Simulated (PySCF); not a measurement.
**Computed structure and properties of [Ra(NH3)]2+**

System: [Ra(NH3)]2+ (singlet); start: template (C3v). Method: PySCF 2.14.0, RKS B3LYP, Ra CRENBL with ECP78, N def2-SVP, H def2-SVP; non-relativistic Hamiltonian with scalar-relativistic core potentials where named; density fitting; no spin-orbit coupling.

Input of the relaxation:

```python
mol = gto.M(atom='''
Ra     0.00000     0.00000    -0.20740
N     -0.00000    -0.00000     2.68260
H      0.93916     0.00004     3.08060
H     -0.46961     0.81332     3.08060
H     -0.46955    -0.81335     3.08060''',
    basis={'Ra': 'CRENBL', 'N': 'def2-SVP', 'H': 'def2-SVP'},
    ecp={'Ra': 'CRENBL'},
    charge=2, spin=0)
mf = dft.RKS(mol, xc='B3LYP')
mf.grids.atom_grid = (50, 194)
mf = mf.density_fit()  # fitting sets: Ra AutoAux, N def2-universal-JKFIT, H def2-universal-JKFIT
mf.conv_tol = 1e-08; mf.max_cycle = 55
mf.kernel(dm0)  # dm0: converged density of the start geometry
# quasi-Newton relaxation in Cartesian coordinates to a largest gradient under 0.00045 Eh/bohr, steps kept in the point group
```

Run from Python with OMP_NUM_THREADS=2; the lines above give its settings. Where DIIS fails, smearing, a level shift and second-order steps follow.
It took 3.4 s on 2 threads of Arm Neoverse V2, with other jobs on the host, from the converged density of the start.

Course of the relaxation:

```json
{"step": "0", "energy above end (eV)": "0.0192", "largest force component within the symmetry (eV/Å)": "1.022"}
{"step": "1", "energy above end (eV)": "0.0039", "largest force component within the symmetry (eV/Å)": "0.395"}
{"step": "2", "energy above end (eV)": "0.0000", "largest force component within the symmetry (eV/Å)": "0.037"}
{"step": "3", "energy above end (eV)": "0.0000", "largest force component within the symmetry (eV/Å)": "0.014"}
```

Relaxed geometry (C3v):

```xyz
5

Ra    0.0000    0.0000   -0.2128
N     0.0000    0.0000    2.6518
H     0.9314    0.0000    3.0926
H    -0.4657    0.8066    3.0926
H    -0.4657   -0.8066    3.0926
```

```csv
contact,Å
Ra1–N2 (NH3),2.865
```

On the finer grid (75, 302):

```json
{"HOMO": "-18.09 eV", "LUMO": "-10.79 eV", "Dipole about the centre of mass": "2.67 D", "Set of Mulliken populations of Ra1 outside the core potential": "s 2.06, p 6.03, d 0.11", "D3(BJ) dispersion energy (not in the energies)": "-0.174 eV"}
```

| atom | Mulliken (e) | Löwdin (e) | spin (e) |
| --- | --- | --- | --- |
| Ra1 | 1.81 | 1.75 | 0.00 |
| N2 | -0.36 | -0.12 | 0.00 |
| H3 | 0.18 | 0.12 | 0.00 |
| H4 | 0.18 | 0.12 | 0.00 |
| H5 | 0.18 | 0.12 | 0.00 |

A rough frequency check found all modes real, so this is a minimum.

Taking off one NH3 (charge 0, singlet; the rest: singlet) in vacuum, both parts rigid, costs 2.11 eV; the small basis without counterpoise inflates it. Parting with an electron moved from the ligand to the metal can be far cheaper, even downhill.

Rigid scan of NH3 along the line from its metal:

| distance to N2 (Å) | energy (eV) |
| --- | --- |
| 2.56 | 0.243 |
| 2.66 | 0.094 |
| 2.76 | 0.020 |
| 2.86 | 0.000 |
| 2.96 | 0.018 |
| 3.06 | 0.063 |
| 3.26 | 0.198 |

One start shape was tried, so this needn't be the lowest isomer.
